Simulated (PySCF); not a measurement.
Compound: C₇H₉NO.
Numbering: `[CH2:1]=[C:2]=[C:3]=[CH:4][CH2:5][NH:6][C:7]([CH3:8])=[O:9]` (hydrogens: H10, H11 on C1; H12 on C4; H13, H14 on C5; H15 on N6; H16, H17, H18 on C8)

Method: PBE0-D3(BJ)/def2-SVP geometry optimisation, gas phase in PySCF; density fitting, grid level 1; the optimiser is geomeTRIC in internal coordinates, started from a GFN2-xTB structure.

Step 0: E = -10920.1620 eV
```
atom  x, y, z in Å  |  force x, y, z in eV/Å
C1      4.3224   -1.1626    1.1773    0.192   0.019   0.057
C2      3.1222   -1.0922    0.6639    0.450  -0.049   0.222
C3      1.9599   -1.0440    0.1831   -0.530  -0.050  -0.223
C4      0.7560   -0.9633   -0.3292   -0.258   0.526  -0.286
C5      0.1739    0.2989   -0.8973   -0.344  -0.060   0.351
N6     -1.0201    0.6907   -0.1751    0.652  -0.076  -0.109
C7     -2.2609    0.6177   -0.7147   -0.340   0.116   0.185
C8     -3.3596    1.0285    0.2448    0.209  -0.180  -0.454
O9     -2.4588    0.2739   -1.8591   -0.119  -0.090  -0.264
H10     4.9744   -0.3041    1.2049    0.366   0.509   0.006
H11     4.7067   -2.0825    1.5883    0.196  -0.548   0.233
H12     0.1045   -1.8278   -0.3423   -0.290  -0.469   0.007
H13    -0.1435    0.1312   -1.9322   -0.053   0.035  -0.201
H14     0.9094    1.1088   -0.8669    0.186   0.113  -0.092
H15    -0.9107    0.9389    0.7953   -0.035   0.039   0.186
H16    -4.3235    0.8754   -0.2308   -0.314  -0.057  -0.178
H17    -3.3090    0.4385    1.1572    0.007  -0.195   0.404
H18    -3.2520    2.0804    0.5010    0.028   0.417   0.155
```

Task: Estimate the geometry and energy of step 1. (The exact step hangs on the optimiser's Hessian estimate; all steps are aligned on step 0, rigid shifts and turns removed.)

Result: E = -10920.2145 eV, largest force 0.141 eV/Å
```
atom  x, y, z in Å  |  force x, y, z in eV/Å
C1      4.3636   -1.1716    1.1833    0.086  -0.014   0.046
C2      3.1521   -1.1035    0.6695   -0.021   0.003  -0.023
C3      1.9789   -1.0453    0.1769    0.010   0.014   0.007
C4      0.7647   -0.9623   -0.3364   -0.082  -0.107   0.011
C5      0.1582    0.2947   -0.8898    0.079   0.076  -0.071
N6     -1.0192    0.6905   -0.1603   -0.105   0.008   0.048
C7     -2.2719    0.6316   -0.7051    0.062  -0.051  -0.116
C8     -3.3833    1.0408    0.2310   -0.048   0.037   0.086
O9     -2.4673    0.2914   -1.8551   -0.005   0.028   0.056
H10     5.0197   -0.2941    1.2165   -0.025  -0.028  -0.002
H11     4.7538   -2.1096    1.5954   -0.010   0.034  -0.023
H12     0.1225   -1.8555   -0.3482    0.040   0.051   0.002
H13    -0.1778    0.1300   -1.9275    0.008   0.001   0.044
H14     0.9079    1.1034   -0.8955   -0.033  -0.027  -0.007
H15    -0.9220    0.9228    0.8199    0.024  -0.007  -0.017
H16    -4.3455    0.8793   -0.2686    0.022  -0.002  -0.002
H17    -3.3529    0.4574    1.1652   -0.002   0.017  -0.027
H18    -3.2904    2.1062    0.4971   -0.002  -0.032  -0.011
```

The energy changes by -0.0526 eV. The first-order estimate −F·Δx gives -0.1109 eV and the mean of the old and new forces, exact on a quadratic surface, -0.0528 eV. The step makes an angle of 68° with the force vector and moves no atom by more than 0.055 Å.

What follows is the cost of the whole optimisation. Hardware: x86-64 server, one thread, shared host. Cost: 1.7 min.
